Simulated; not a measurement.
**Which isomer of BClGeH5NO gives these data?**

These gas-phase data were calculated for one isomer of BClGeH5NO at r2SCAN-D4/def2-SVP (harmonic, unscaled wavenumbers; equilibrium rotational constants with average atomic masses):

| Item | Value |
| --- | --- |
| rotational constants | 4.442, 1.262, 0.9953 GHz |
| all wavenumbers above 1500 cm⁻¹ | 3881, 3602, 2173, 2169, 2164, 1508 |

Candidates:

(1) `NB(Cl)[O][GeH3]`, a singlet
(2) `NB[O][GeH2][Cl]`, a singlet
(3) `OB(Cl)[NH][GeH3]`, a singlet

Task: Assign the data to one candidate and say why.

Result: Candidate (3). No mode falls between 2350 and 2900 cm⁻¹, where the B–H stretch of (2) would stand. 1 mode lies between 3250 and 3800 cm⁻¹, one for each N–H bond, while (1) has 2.

The same quantities for all candidates:

|  | rotational constants (GHz) | wavenumbers above 1500 cm⁻¹ | E above the lowest, r2SCAN-D4/def2-SVP (kcal/mol) |
| --- | --- | --- | --- |
| (1) | 4.423, 1.327, 1.034 | 3741, 3621, 2189, 2183, 2172, 1588 | 0.0 |
| (2) | 3.304, 1.992, 1.315 | 3707, 3585, 2593, 2212, 2177, 1595 | 5.7 |
| (3) | 4.442, 1.262, 0.9953 | 3881, 3602, 2173, 2169, 2164, 1508 | 5.5 |

Harmonic stretches to hydrogen usually lie a few per cent above observed fundamentals. Each candidate is one conformer. Programs: an electronic-structure code.

Timing: 6 timed runs behind this (inputs of 10 atoms) needed 26 s to 3.1 min of wall time each (median 1.8 min), on 2 threads of Intel Xeon Platinum 8259CL (Skylake/Cascade Lake). Launch command: `dft run input.yaml --threads 2 --pin off --max-ram 4350MiB --events-out events.jsonl --progress --plain --runs-dir runs`. The hosts were shared, so the times are rough. The program was a development build.
